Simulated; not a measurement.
Values are calculated unless marked as measured or tabulated.
Ar6+, 12 electrons, occupied as [Ne] 3s2.

Level of theory: scalar-relativistic Kohn-Sham, LDA (Slater exchange, VWN5 correlation), spin-unpolarised, spherical densities, finite nucleus; Fermi nuclear charge, rms radius 3.4274 fm (a radial shooting solver on a logarithmic mesh with Libxc functionals).

Energy parts (eV):
part                      energy
total                 -14052.723
kinetic                14122.636
electron-nucleus      -32177.083
Hartree                 4714.754
exchange-correlation    -713.030

Orbitals (lengths in bohr, moments of r in powers of bohr; <r^-3> diverges for s and p1/2):
orbital  occ.  eigenvalue (eV)  <r^-3>      <r>   <1/r>
1s          2        -3229.565       -  0.08592   17.65
2s          2        -408.6122       -   0.4125   3.567
2p          6        -343.3230   129.0   0.3731   3.479
3s          2        -116.1847       -    1.185   1.191
3p          0         -99.4725   19.37    1.231   1.114
3d          0         -75.5249   1.757    1.270  0.9456
4s          0         -51.9661       -    2.433  0.5827
4f          0         -34.6963  0.1403    2.553  0.4453

The highest occupied level is 3s at -116.18 eV. The density falls to 0.001 e/bohr^3 at r = 2.38 bohr.

Timing: the calculation behind this took 0.96 s (wall time) on one thread (processor not recorded).
